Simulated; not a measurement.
cis-Ni(H2O)2(acac)2 (C₁₀H₁₈NiO₆). Total charge 0; singlet. Geometry PBE-D4/def2-SVP.

```tsv
atom	x (Å)	y (Å)	z (Å)
Ni1	0.089	-0.459	0.288
O2	-1.008	1.552	-2.523
H3	-1.941	1.507	-2.244
H4	-0.672	0.659	-2.256
O5	0.255	2.218	-0.101
H6	-0.201	2.132	-0.979
H7	1.196	2.224	-0.356
O8	0.633	-0.375	-1.503
C9	1.821	-0.077	-1.911
C10	1.939	0.148	-3.397
C11	2.939	0.041	-1.067
C12	2.881	-0.209	0.327
C13	4.142	-0.180	1.158
O14	1.813	-0.468	0.981
H15	2.958	0.451	-3.698
H16	1.661	-0.780	-3.937
H17	1.210	0.927	-3.704
H18	3.913	0.276	-1.517
H19	5.045	0.022	0.552
H20	4.259	-1.151	1.681
H21	4.046	0.596	1.946
O22	-1.630	-0.437	-0.417
C23	-2.721	-0.522	0.262
C24	-3.984	-0.429	-0.563
C25	-2.790	-0.673	1.658
C26	-1.639	-0.733	2.475
C27	-1.770	-0.892	3.971
O28	-0.433	-0.662	2.049
H29	-4.887	-0.687	0.019
H30	-4.103	0.607	-0.947
H31	-3.907	-1.097	-1.445
H32	-3.778	-0.744	2.132
H33	-2.823	-0.984	4.295
H34	-1.308	-0.018	4.474
H35	-1.203	-1.786	4.301
```

Single mean-field runs in def2-TZVP are fitted with def2-universal-jkfit. The restricted singlet is unstable towards broken spin symmetry at other levels; at PBE-D4/def2-TZVP, r2SCAN-D4/def2-TZVP, r2SCANh-D4/def2-TZVP, PBE0-D4/def2-TZVP and others this wasn't settled. In the singlet geometry the species has come apart into loosely held pieces. The name describes the triplet; other states may take another shape. The order of the spin states hangs on the level: the triplet lies 0.54 eV below the singlet at PBE0-D4/def2-TZVP, but 0.29 eV above it at PBE-D4/def2-TZVP.

Question: Estimate the orbital energies around the gap (eV) with PBE-D4/def2-TZVP, r2SCAN-D4/def2-TZVP, r2SCANh-D4/def2-TZVP, PBE0-D4/def2-TZVP, CAM-B3LYP-D4/def2-TZVP.

Answer: 
```json
{"orbital": "HOMO−9", "PBE-D4/def2-TZVP": "-7.15", "r2SCAN-D4/def2-TZVP": "-7.42", "r2SCANh-D4/def2-TZVP": "-7.97", "PBE0-D4/def2-TZVP": "-8.69", "CAM-B3LYP-D4/def2-TZVP": "-10.21"}
{"orbital": "HOMO−8", "PBE-D4/def2-TZVP": "-6.93", "r2SCAN-D4/def2-TZVP": "-7.31", "r2SCANh-D4/def2-TZVP": "-7.94", "PBE0-D4/def2-TZVP": "-8.57", "CAM-B3LYP-D4/def2-TZVP": "-10.03"}
{"orbital": "HOMO−7", "PBE-D4/def2-TZVP": "-6.48", "r2SCAN-D4/def2-TZVP": "-6.86", "r2SCANh-D4/def2-TZVP": "-7.56", "PBE0-D4/def2-TZVP": "-8.34", "CAM-B3LYP-D4/def2-TZVP": "-9.93"}
{"orbital": "HOMO−6", "PBE-D4/def2-TZVP": "-6.44", "r2SCAN-D4/def2-TZVP": "-6.71", "r2SCANh-D4/def2-TZVP": "-7.25", "PBE0-D4/def2-TZVP": "-8.10", "CAM-B3LYP-D4/def2-TZVP": "-9.68"}
{"orbital": "HOMO−5", "PBE-D4/def2-TZVP": "-6.13", "r2SCAN-D4/def2-TZVP": "-6.37", "r2SCANh-D4/def2-TZVP": "-7.03", "PBE0-D4/def2-TZVP": "-7.90", "CAM-B3LYP-D4/def2-TZVP": "-9.39"}
{"orbital": "HOMO−4", "PBE-D4/def2-TZVP": "-5.97", "r2SCAN-D4/def2-TZVP": "-6.18", "r2SCANh-D4/def2-TZVP": "-6.87", "PBE0-D4/def2-TZVP": "-7.77", "CAM-B3LYP-D4/def2-TZVP": "-9.23"}
{"orbital": "HOMO−3", "PBE-D4/def2-TZVP": "-5.40", "r2SCAN-D4/def2-TZVP": "-5.89", "r2SCANh-D4/def2-TZVP": "-6.57", "PBE0-D4/def2-TZVP": "-7.27", "CAM-B3LYP-D4/def2-TZVP": "-8.81"}
{"orbital": "HOMO−2", "PBE-D4/def2-TZVP": "-5.05", "r2SCAN-D4/def2-TZVP": "-5.26", "r2SCANh-D4/def2-TZVP": "-6.11", "PBE0-D4/def2-TZVP": "-7.07", "CAM-B3LYP-D4/def2-TZVP": "-8.38"}
{"orbital": "HOMO−1", "PBE-D4/def2-TZVP": "-4.47", "r2SCAN-D4/def2-TZVP": "-4.74", "r2SCANh-D4/def2-TZVP": "-5.54", "PBE0-D4/def2-TZVP": "-6.50", "CAM-B3LYP-D4/def2-TZVP": "-8.01"}
{"orbital": "HOMO", "PBE-D4/def2-TZVP": "-4.31", "r2SCAN-D4/def2-TZVP": "-4.51", "r2SCANh-D4/def2-TZVP": "-5.37", "PBE0-D4/def2-TZVP": "-6.35", "CAM-B3LYP-D4/def2-TZVP": "-7.66"}
{"orbital": "LUMO", "PBE-D4/def2-TZVP": "-3.03", "r2SCAN-D4/def2-TZVP": "-2.83", "r2SCANh-D4/def2-TZVP": "-2.19", "PBE0-D4/def2-TZVP": "-1.50", "CAM-B3LYP-D4/def2-TZVP": "-0.39"}
{"orbital": "LUMO+1", "PBE-D4/def2-TZVP": "-2.29", "r2SCAN-D4/def2-TZVP": "-2.15", "r2SCANh-D4/def2-TZVP": "-1.82", "PBE0-D4/def2-TZVP": "-1.31", "CAM-B3LYP-D4/def2-TZVP": "-0.22"}
{"orbital": "LUMO+2", "PBE-D4/def2-TZVP": "-2.17", "r2SCAN-D4/def2-TZVP": "-2.03", "r2SCANh-D4/def2-TZVP": "-1.71", "PBE0-D4/def2-TZVP": "-1.21", "CAM-B3LYP-D4/def2-TZVP": "-0.03"}
{"orbital": "LUMO+3", "PBE-D4/def2-TZVP": "-0.20", "r2SCAN-D4/def2-TZVP": "0.41", "r2SCANh-D4/def2-TZVP": "0.66", "PBE0-D4/def2-TZVP": "0.62", "CAM-B3LYP-D4/def2-TZVP": "1.36"}
{"orbital": "LUMO+4", "PBE-D4/def2-TZVP": "0.39", "r2SCAN-D4/def2-TZVP": "0.83", "r2SCANh-D4/def2-TZVP": "1.20", "PBE0-D4/def2-TZVP": "1.21", "CAM-B3LYP-D4/def2-TZVP": "1.96"}
{"orbital": "LUMO+5", "PBE-D4/def2-TZVP": "0.43", "r2SCAN-D4/def2-TZVP": "1.11", "r2SCANh-D4/def2-TZVP": "1.36", "PBE0-D4/def2-TZVP": "1.37", "CAM-B3LYP-D4/def2-TZVP": "2.17"}
```

Wall time of the runs with 35 atoms in the input: PBE-D4/def2-TZVP single point, 4.4 s; PBE0-D4/def2-TZVP single point, 5.5 s; r2SCAN-D4/def2-TZVP single point, 6 s; r2SCANh-D4/def2-TZVP single point, 6.5 s; CAM-B3LYP-D4/def2-TZVP single point, 8 s. They ran on one NVIDIA H100 GPU, with 2 threads of AMD EPYC 7R13. Launch command: `dft run in.yaml --threads 2 --pin off --events-out ev --progress --plain --max-ram 22528MiB --backend cuda --devices 0, --max-vram 18GiB`. Each time covers all that its run computed. The hosts and some GPUs were shared, so the times are rough. The program was a development build.
